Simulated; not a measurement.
```yaml
crystal:
  periodic: [false, false, false]
  atoms:
    - {symbol: C, position_ang: [-5.852572, -0.626730, 0.506285]}
    - {symbol: C, position_ang: [-4.915704, 0.043598, -0.202270]}
    - {symbol: C, position_ang: [-3.915743, -0.592826, -1.127298]}
    - {symbol: C, position_ang: [-2.447536, -0.494539, -0.660080]}
    - {symbol: C, position_ang: [-1.902981, 0.935162, -0.562638]}
    - {symbol: C, position_ang: [-0.430153, 1.028533, -0.139177]}
    - {symbol: C, position_ang: [0.572279, 0.475928, -1.161017]}
    - {symbol: C, position_ang: [2.045973, 0.678585, -0.780476]}
    - {symbol: C, position_ang: [2.516045, -0.106003, 0.449434]}
    - {symbol: C, position_ang: [4.006461, 0.078545, 0.762320]}
    - {symbol: C, position_ang: [4.486642, -0.705273, 1.986528]}
    - {symbol: S, position_ang: [6.254539, -0.433632, 2.412476]}
    - {symbol: Ag, position_ang: [7.385365, -1.533078, 0.507751]}
    - {symbol: H, position_ang: [-6.553487, -0.107389, 1.179069]}
    - {symbol: H, position_ang: [-5.950067, -1.723520, 0.431968]}
    - {symbol: H, position_ang: [-4.858906, 1.142469, -0.093877]}
    - {symbol: H, position_ang: [-4.181547, -1.662855, -1.268106]}
    - {symbol: H, position_ang: [-3.989261, -0.117590, -2.134617]}
    - {symbol: H, position_ang: [-2.348620, -0.992577, 0.330288]}
    - {symbol: H, position_ang: [-1.819505, -1.082628, -1.363858]}
    - {symbol: H, position_ang: [-2.035640, 1.442658, -1.547064]}
    - {symbol: H, position_ang: [-2.521115, 1.510927, 0.160457]}
    - {symbol: H, position_ang: [-0.299896, 0.508262, 0.835439]}
    - {symbol: H, position_ang: [-0.179149, 2.095091, 0.057121]}
    - {symbol: H, position_ang: [0.390202, -0.610846, -1.320196]}
    - {symbol: H, position_ang: [0.375391, 0.961616, -2.144415]}
    - {symbol: H, position_ang: [2.236357, 1.764574, -0.616764]}
    - {symbol: H, position_ang: [2.684848, 0.393497, -1.645247]}
    - {symbol: H, position_ang: [2.303079, -1.189126, 0.290998]}
    - {symbol: H, position_ang: [1.916162, 0.188432, 1.341256]}
    - {symbol: H, position_ang: [4.234283, 1.157225, 0.919878]}
    - {symbol: H, position_ang: [4.623430, -0.233081, -0.111497]}
    - {symbol: H, position_ang: [3.884601, -0.403530, 2.876909]}
    - {symbol: H, position_ang: [4.286227, -1.789878, 1.830441]}
basis:
  gaussian: {orbitals: def2-TZVP, initial_orbitals: start.molden}
total_charge: -1
magnetization: {spin_polarized: true, initial_magnetization: 1}
hamiltonian: {xc: pbe0, dispersion: d4}
scf: {omitted_lower_state_checks: [starts]}
output: {orbitals: {seedname: orbitals}}
```

The file start.molden holds the orbitals of an earlier run on this structure, at another level or in another basis.

```sh
$ dft run in.yaml --threads 6 --pin off --events-out ev --progress --plain --max-ram 7833MiB
```

Question: Does this run fit into the memory that it is given?

Answer: No. It has 544 basis functions, and the program plans for 9 GiB where 8 GiB are given.

Cost: the PBE0-D4/def2-TZVP single point behind this (34 atoms in its input) lasted 17 s of wall time on 6 threads of Arm Neoverse N1. The host was shared, and the program was a development build.
